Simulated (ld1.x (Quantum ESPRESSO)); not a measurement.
# In: ultrasoft pseudisation with PBE, scalar-relativistic reference atom.

The input file (ld1.x (Quantum ESPRESSO) 7.5):

```
&input
   title='In', zed=49., rel=1, dft='PBE', iswitch=3,
   config='[Kr] 4d10 5s2 5p1',
   nld=2, rlderiv=2.55, eminld=-3.0, emaxld=5.0, deld=0.02
 /
 &inputp
   pseudotype=3, tm=.true., lloc=-1, rcloc=2.20,
   nlcc=.true.,
   which_augfun='PSQ', rmatch_augfun_nc=.true.,
   file_pseudopw='In.UPF', file_wfcaegen='ae.wfc', file_wfcncgen='nc.wfc', file_beta='beta', file_chi='chi', file_wfcusgen='us.wfc'
 /
4
5S  1  0   2.00   0.00  1.55  1.85  0.0
5S  1  0   0.00   2.40  1.55  1.85  0.0
5P  2  1   1.00   0.00  2.05  2.35  0.0
5P  2  1   0.00   2.70  2.05  2.35  0.0
 &test
   configts(1)='5s2 5p1'
 /
```

Command:

```bash
ld1.x < In.in > In.out
```

Output (shortened: banner, matrices, multipoles, cross overlaps and the repeated all-electron block are left out):

```
[... start of the log left out ...]

      Generating local potential from pseudized AE potential:
      Matching radius rcloc =   2.2000

      Local pseudo, rcloc= 2.188 Estimated cut-off energy=     5.18 Ry

      Computing core charge for nlcc:

       r > 1.96 : true rho core
       r < 1.96 : rho core = a sin(br)/r    a=   2.44  b=   1.38

      Integrated core pseudo-charge :   4.55
      Wfc-us  5S rcutus= 1.837  Estimated cut-off energy=    35.69 Ry
      Wfc-us  5S rcutus= 1.837  Estimated cut-off energy=    16.40 Ry
      Wfc-us  5P rcutus= 2.359  Estimated cut-off energy=    12.99 Ry
      Wfc-us  5P rcutus= 2.359  Estimated cut-off energy=    19.30 Ry

     Q pseudized with Bessel functions
     Expected ecutrho=      83.3912 due to l1=  0   l2=  1

       Warning: n=1, l=0 expected 0 nodes, found 1
       Setting wfc to zero for this iteration
       (This warning will only be printed once per wavefunction)

       Zero norm: self consistency problem; state:  1 (l=  0, j=0.0)

     ------------------- End of pseudopotential generation -------------------

     Computing logarithmic derivative in   2.55857

 %%%%%%%%%%%%%%%%%%%%%%%%%%%%%%%%%%%%%%%%%%%%%%%%%%%%%%%%%%%%%%%%%%%%%%%%%%%%%%
     Error in routine chargeps (1):
     negative rho
 %%%%%%%%%%%%%%%%%%%%%%%%%%%%%%%%%%%%%%%%%%%%%%%%%%%%%%%%%%%%%%%%%%%%%%%%%%%%%%

     stopping ...
```

The run stopped because the pseudo-density turned negative during the self-consistent test, most likely because a state had been found with a wrong node count and its wave set to zero before.

The run took about 0.4 s on one core of a shared server CPU.
